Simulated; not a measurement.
Results of a calculation; reference values are marked as such.
Species: Bk II. Configuration: [Rn] 5f10 (not the ground configuration).

Level of theory: scalar-relativistic Kohn-Sham, BLYP, spin-polarised, spherical densities, finite nucleus; open shells are filled with parallel spins first (spin-orbit coupling, left out, can overturn this in heavy ions); Fermi nuclear charge, rms radius 5.82 fm (estimated from 0.836 A^(1/3) + 0.57 fm) (a radial shooting solver on a logarithmic mesh with Libxc functionals).

Energy parts (eV):
part                       energy
total                  -872104.50
kinetic                1048811.93
electron-nucleus      -2228836.04
Hartree                 322105.75
exchange-correlation    -14186.14

Orbitals (lengths in bohr, moments of r in powers of bohr; r(max) is where P^2 peaks):
orbital	occ.	eigenvalue (eV)	r(max)
1s down	1	-132070.0	0.007360
1s up	1	-132070.0	0.007360
2s up	1	-25210.35	0.04444
2s down	1	-25210.34	0.04444
2p up	3	-20544.15	0.03857
2p down	3	-20544.13	0.03857
3s up	1	-6472.830	0.1262
3s down	1	-6472.374	0.1262
3p up	3	-5193.209	0.1303
3p down	3	-5192.728	0.1303
3d up	5	-4169.435	0.1068
3d down	5	-4169.056	0.1068
4s up	1	-1699.165	0.2803
4s down	1	-1698.870	0.2803
4p up	3	-1281.921	0.3021
4p down	3	-1281.676	0.3021
4d up	5	-892.4280	0.3047
4d down	5	-892.1555	0.3047
4f up	7	-491.0832	0.2618
4f down	7	-490.6474	0.2619
5s up	1	-386.3216	0.5744
5s down	1	-384.9022	0.5739
5p up	3	-254.1459	0.6411
5p down	3	-252.3140	0.6403
5d up	5	-123.4390	0.7182
5d down	5	-121.2702	0.7169
6s up	1	-57.3146	1.215
6s down	1	-55.3294	1.217
6p up	3	-27.2556	1.481
6p down	3	-25.8414	1.491
5f up	7	-6.4348	0.9034
5f down	3	-4.4495	0.9039

The highest occupied level is 5f down at -4.450 eV. Spin moment in Bohr magnetons: 4. The density falls to 0.001 e/bohr^3 at r = 3.95 bohr. The spin density at the nucleus is -12.64 e/bohr^3 (1s 0.01, 2s -1.87, 3s -13.71, 4s 13.10, 5s -50.65, 6s 40.48). Summed over all electrons, <r^2> = 62.97 bohr^2, which gives a Langevin (diamagnetic) susceptibility term of -49.9 x 10^-6 cm^3/mol.

Timing: the run behind this took 0.46 s (wall time) on one thread (processor not recorded).
